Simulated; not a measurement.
Results of a calculation; reference values are marked as such.
The americium ion Am4+, 91 electrons, occupied as [Xe] 4f14 5d10 5f5 6p6 6d2 (not the ground configuration). Code: a radial shooting solver on a logarithmic mesh with Libxc functionals. Model: Dirac Kohn-Sham, LDA (Slater exchange, Perdew-Wang correlation), spin-unpolarised, spherical densities, point nucleus; open shells fill j = l - 1/2 first.

Normalised radial functions P(r) = r R(r) (large component), r in bohr:

r,5f5/2,5f7/2
0.001301,0.0000,0.0000
0.002036,0.0000,0.0000
0.003213,0.0000,0.0000
0.005029,0.0000,0.0000
0.007934,0.0001,0.0001
0.01242,0.0004,0.0003
0.01959,0.0020,0.0016
0.03067,0.0087,0.0076
0.04838,0.0349,0.0315
0.07573,0.1147,0.1068
0.1195,0.2950,0.2815
0.187,0.5008,0.4891
0.295,0.4055,0.4125
0.4618,-0.2236,-0.1946
0.7286,-0.9104,-0.8857
1.14,-0.9401,-0.9419
1.799,-0.4870,-0.5031
2.816,-0.1243,-0.1335
4.443,-0.0104,-0.0118
6.954,-0.0002,-0.0002

5f5/2: eigenvalue -51.776 eV, 1 radial node at r = 0.406 bohr, <r> = 1.14 bohr, 90 % of the charge inside 1.76 bohr. 5f7/2 (empty): eigenvalue -50.307 eV, 1 radial node at r = 0.412 bohr, <r> = 1.16 bohr, 90 % of the charge inside 1.80 bohr.

Time and hardware: the calculation behind this took 0.2 s (wall time) on one thread (processor not recorded).
